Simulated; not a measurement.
# Nudged elastic band run: BF$_{3}$H$_{2}$

input.yaml

```yaml
crystal:
  periodic: [false, false, false]
  atoms:
    - { symbol: B, position_ang: [-0.311813, -0.822751, -0.12716] }
    - { symbol: F, position_ang: [0.152733, -1.168431, 1.05308] }
    - { symbol: F, position_ang: [0.439502, -0.964113, -1.196019] }
    - { symbol: F, position_ang: [-1.537538, -0.363018, -0.241784] }
    - { symbol: H, position_ang: [0.755731, 1.549546, 0.596911] }
    - { symbol: H, position_ang: [0.501285, 1.768767, -0.084927] }
basis:
  gaussian: { orbitals: def2-SVPD }
hamiltonian:
  xc: pbe0
neb:
  order_check: false
  images: 5
  f_tol: 0.03
  max_iterations: 60
  final_atoms:
    - { symbol: B, position_ang: [-0.42268066, -0.09021081, -0.82140945] }
    - { symbol: F, position_ang: [0.68805491, -0.12373037, 1.5102855] }
    - { symbol: F, position_ang: [0.36506828, -1.04148131, -1.28453807] }
    - { symbol: F, position_ang: [-1.59884526, -0.4437241, -0.34028842] }
    - { symbol: H, position_ang: [1.08537356, 0.63481679, 1.85269557] }
    - { symbol: H, position_ang: [-0.11707082, 1.06432981, -0.91664413] }
  initial_path:
    images:
      - { positions_ang: [[-0.311813, -0.822751, -0.12716], [0.152733, -1.168431, 1.05308], [0.439502, -0.964113, -1.196019], [-1.537538, -0.363018, -0.241784], [0.755731, 1.549546, 0.596911], [0.501285, 1.768767, -0.084927]] }
      - { positions_ang: [[-0.2821459, -0.61954401, -0.19429838], [0.24912888, -0.92851735, 1.10086259], [0.45028134, -0.9390238, -1.19618017], [-1.53196291, -0.33508962, -0.2407104], [0.67811829, 1.24690765, 0.62410415], [0.4364803, 1.57526713, -0.09367679]] }
      - { positions_ang: [[-0.25247879, -0.41633702, -0.26143676], [0.34552475, -0.6886037, 1.14864518], [0.46106067, -0.91393459, -1.19634135], [-1.52638782, -0.30716125, -0.2396368], [0.60050558, 0.94426931, 0.6512973], [0.3716756, 1.38176725, -0.10242657]] }
      - { positions_ang: [[-0.22281169, -0.21313002, -0.32857513], [0.44192063, -0.44869005, 1.19642776], [0.47184001, -0.88884539, -1.19650252], [-1.52081273, -0.27923287, -0.2385632], [0.52289288, 0.64163096, 0.67849046], [0.30687091, 1.18826738, -0.11117636]] }
      - { positions_ang: [[-0.28943468, -0.17215695, -0.49285324], [0.52396539, -0.34037016, 1.30104701], [0.43624943, -0.93972403, -1.22584771], [-1.54682357, -0.33406328, -0.27247161], [0.71038644, 0.63935957, 1.06989216], [0.165557, 1.14695485, -0.37966561]] }
      - { positions_ang: [[-0.35605767, -0.13118388, -0.65713134], [0.60601015, -0.23205026, 1.40566625], [0.40065885, -0.99060267, -1.25519289], [-1.57283442, -0.38889369, -0.30638002], [0.89788, 0.63708818, 1.46129386], [0.02424309, 1.10564233, -0.64815487]] }
      - { positions_ang: [[-0.42268066, -0.09021081, -0.82140945], [0.68805491, -0.12373037, 1.5102855], [0.36506828, -1.04148131, -1.28453807], [-1.59884526, -0.4437241, -0.34028842], [1.08537356, 0.63481679, 1.85269557], [-0.11707082, 1.06432981, -0.91664413]] }
```

Launched with:

```bash
$ dft run input.yaml --threads 2 --pin off --max-ram 3072MiB --backend cpu --events-out ev --progress --plain --runs-dir out
```

Output, in part (warnings, iteration lines, the closing report on the highest movable image, with atoms numbered from 0):

```
NEB end point (image 0): max|allowed force component| = 4.860e-3 eV/Å (the criterion of neb.relax_end_points is 1.000e-2)
NEB end point (image 6): max|allowed force component| = 2.437e-2 eV/Å (the criterion of neb.relax_end_points is 1.000e-2)
NEB iter   1: max|band force component| = 5.188e0 eV/Å  barrier→ = 2.0541 eV  barrier← = 1.0638 eV  Δτ_max = 0.1860 Å  (169 SCF iters)
NEB iter   2: max|band force component| = 3.300e0 eV/Å  barrier→ = 1.9559 eV  barrier← = 0.9657 eV  Δτ_max = 0.1932 Å  (160 SCF iters)
NEB iter   3: max|band force component| = 5.080e0 eV/Å  barrier→ = 1.9943 eV  barrier← = 1.0041 eV  Δτ_max = 0.1027 Å  (159 SCF iters)
NEB iter   4: max|band force component| = 1.139e0 eV/Å  barrier→ = 1.8921 eV  barrier← = 0.9019 eV  Δτ_max = 0.0943 Å  (144 SCF iters)
NEB iter   5: max|band force component| = 4.900e-1 eV/Å  barrier→ = 1.8934 eV  barrier← = 0.9032 eV  CI = image 3  Δτ_max = 0.0439 Å  (140 SCF iters)
NEB iter   6: max|band force component| = 1.475e-1 eV/Å  barrier→ = 1.8905 eV  barrier← = 0.9003 eV  CI = image 3  Δτ_max = 0.0201 Å  (139 SCF iters)
NEB iter   7: max|band force component| = 9.994e-2 eV/Å  barrier→ = 1.8898 eV  barrier← = 0.8995 eV  CI = image 3  Δτ_max = 0.0271 Å  (139 SCF iters)
NEB iter   8: max|band force component| = 2.527e-2 eV/Å  barrier→ = 1.8892 eV  barrier← = 0.8990 eV  CI = image 3  Δτ_max = 0.0000 Å  (249 SCF iters)
Total energy: -8846.64066915 eV, -325.1080481228 hartree
Atom 0 at    -0.189867    -0.164996    -0.289385 Å, force    -0.002707    -0.013537     0.002623 eV/Å
Atom 1 at     0.431762    -0.440898     1.174617 Å, force     0.004198    -0.004323     0.010779 eV/Å
Atom 2 at     0.490795    -0.855306    -1.195522 Å, force    -0.022608    -0.003619    -0.005181 eV/Å
Atom 3 at    -1.513124    -0.244196    -0.229307 Å, force     0.005777    -0.012088    -0.019314 eV/Å
Atom 4 at     0.537378     0.610832     0.728252 Å, force     0.007594     0.014489     0.006642 eV/Å
Atom 5 at     0.242957     1.094565    -0.188553 Å, force     0.007746     0.019078     0.004452 eV/Å
Dipole moment:     0.177906     0.388644     0.123128 e Å
```

The run converged. Neighbouring images differ by up to 1.3 eV, so the band resolves the path poorly. A vibrational analysis at the climbing image gives one clearly imaginary mode, 1219i cm⁻¹: a first-order saddle point. The orbitals stay closed-shell, which can raise the energy where a bond breaks towards radicals; this wasn't checked here.

Final band (atoms are numbered from 1 in the order of the input):

```
image  path coordinate (Å)  energy (kJ/mol)  B1–F2 (Å)  H5–H6 (Å)  B1–H6 (Å)
    0                 0.00              0.0       1.31       0.76       2.72
    1                 0.57              5.1       1.32       0.76       2.22
    2                 1.15             53.6       1.36       0.78       1.71
    3                 1.72            182.3       1.61       1.08       1.34
    4                 2.30            118.4       2.08       1.64       1.22
    5                 2.88             99.0       2.34       2.32       1.20
    6                 3.45             95.5       2.58       3.05       1.20
```

Time of the run: 59 s on 2 threads of Arm Neoverse V1, on a shared host, peak memory 0.17 GiB.
